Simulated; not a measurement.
Values are calculated unless marked as measured or tabulated.
All-electron atom: the arsenic ion As3+ in [Ne] 3s2 3p5 3d10 4s2 4d1 (not the ground configuration).

Code: a radial shooting solver on a logarithmic mesh with Libxc functionals. Model: Dirac Kohn-Sham, LDA (Slater exchange, Perdew-Wang correlation), spin-unpolarised, spherical densities, finite nucleus; open shells fill j = l - 1/2 first; Fermi nuclear charge, rms radius 4.0968 fm.

Energy parts (Ry):
| part | energy |
|---|---|
| total | -4500.26592 |
| kinetic | 4600.58359 |
| electron-nucleus | -10763.23810 |
| Hartree | 1819.81976 |
| exchange-correlation | -157.43117 |

Orbitals (lengths in bohr, moments of r in powers of bohr; <r^-3> diverges for s and p1/2):
| orbital | occ. | eigenvalue (Ry) | <r^-3> |
|---|---|---|---|
| 1s1/2 | 2 | -863.8920 | - |
| 2s1/2 | 2 | -113.0506 | - |
| 2p1/2 | 2 | -101.5779 | - |
| 2p3/2 | 4 | -98.89047 | 1065 |
| 3s1/2 | 2 | -17.67890 | - |
| 3p1/2 | 2 | -13.79724 | - |
| 3p3/2 | 3 | -13.41752 | 151.7 |
| 3d3/2 | 4 | -6.71238 | 18.44 |
| 3d5/2 | 6 | -6.65489 | 17.91 |
| 4s1/2 | 2 | -3.72662 | - |
| 4p1/2 | 0 | -2.82869 | - |
| 4p3/2 | 0 | -2.78591 | 17.23 |
| 4d3/2 | 1 | -1.55592 | 1.386 |
| 4d5/2 | 0 | -1.55166 | 1.355 |
| 4f5/2 | 0 | -0.77487 | 0.03689 |
| 4f7/2 | 0 | -0.77483 | 0.03686 |
| 5s1/2 | 0 | -1.41895 | - |
| 5d3/2 | 0 | -0.73871 | 0.4777 |
| 5d5/2 | 0 | -0.73723 | 0.4675 |

The highest occupied level is 4d3/2 at -21.169 eV. The configuration is held as typed, so some empty levels lie below it. Summed over all electrons, <r^2> = 22.42 bohr^2, which gives a Langevin (diamagnetic) susceptibility term of -17.8 x 10^-6 cm^3/mol.

Run time: the calculation behind this needed 0.1 s of wall time on one thread (processor not recorded).
